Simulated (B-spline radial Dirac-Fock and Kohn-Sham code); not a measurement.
**Compton profile of Lr⁷⁰⁺**

System: lawrencium as Lr⁷⁰⁺ in the configuration [Ar] 3d10 4s2 4p3.

Model: the impulse approximation on Dirac-Fock densities. Program: a radial finite-basis atomic code. pz is in atomic units of momentum; subshell profiles are per electron, for a selection of subshells; open shells are spread over both j values by their weights.

```
 pz   J total  J 1s1/2   J 2p3/2   J 4p3/2
  0    0.9417  0.00613    0.0133    0.0558
0.6    0.9391  0.00613    0.0133    0.0558
0.8    0.9370  0.00613    0.0133    0.0558
  1    0.9343  0.00613    0.0133    0.0558
1.2    0.9311  0.00613    0.0133    0.0558
1.4    0.9273  0.00613    0.0133    0.0557
1.6    0.9230  0.00613    0.0133    0.0556
1.8    0.9181  0.00613    0.0133    0.0555
  2    0.9127  0.00613    0.0133    0.0554
2.5    0.8970  0.00612    0.0133    0.0548
  3    0.8785  0.00612    0.0133    0.0538
  4    0.8346  0.00611    0.0133    0.0503
  5    0.7847  0.00610    0.0133    0.0447
  7    0.6823  0.00607    0.0133    0.0296
 10    0.5576  0.00601    0.0131    0.0114
 15    0.4097  0.00587    0.0125   0.00623
 20    0.2826  0.00568    0.0114   0.00439
 30    0.1328  0.00518   0.00802  0.000651
 40   0.06985  0.00458   0.00485  0.000482
 60   0.02474  0.00336   0.00146  0.000226
100  0.006426  0.00161  0.000143  2.19e-05
```

J(0) = 0.9417. The 4s1/2 subshell gives the largest part, 17 %.

Mean momentum ⟨p⟩ by subshell (a.u.): 1s1/2 142, 2s1/2 50.1, 2p1/2 64.3, 2p3/2 47.4, 3s1/2 24.8, 3p1/2 29.2, 3p3/2 24.4, 3d3/2 29.0, 3d5/2 27.7, 4s1/2 15.2, 4p1/2 17.1, 4p3/2 15.3.

Values without a named source are computed, but for edge energies of neutral atoms, which are taken from tables.
